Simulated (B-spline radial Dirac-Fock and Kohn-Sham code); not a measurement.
**Relativistic shifts of the levels of Rn⁷⁰⁺**

System: the Rn⁷⁰⁺ ion, configuration [Ne] 3s2 3p4.

Both columns are ΔSCF binding energies of the configuration average from an atomic code on a B-spline grid: non-relativistic Hartree-Fock with a point nucleus, and Dirac-Fock with a finite nucleus and the Coulomb interaction alone, averaged over the two j levels with weights 2j+1.

```
shell  Hartree-Fock (eV)  Dirac-Fock (eV)  shift (eV)  shift (%)
   1s            93796.2         105148.0   +11351.77     +12.10
   2s            20794.6          24044.6    +3250.02     +15.63
   3s             8560.9           9566.2    +1005.32     +11.74
   3p             8373.0           8824.0     +450.95      +5.39
```

Relativity binds 1s, 2s, 3s, 3p more strongly, among those listed most of all 2s in relative terms.

Values without a named source are computed, but for edge energies of neutral atoms, which are taken from tables.
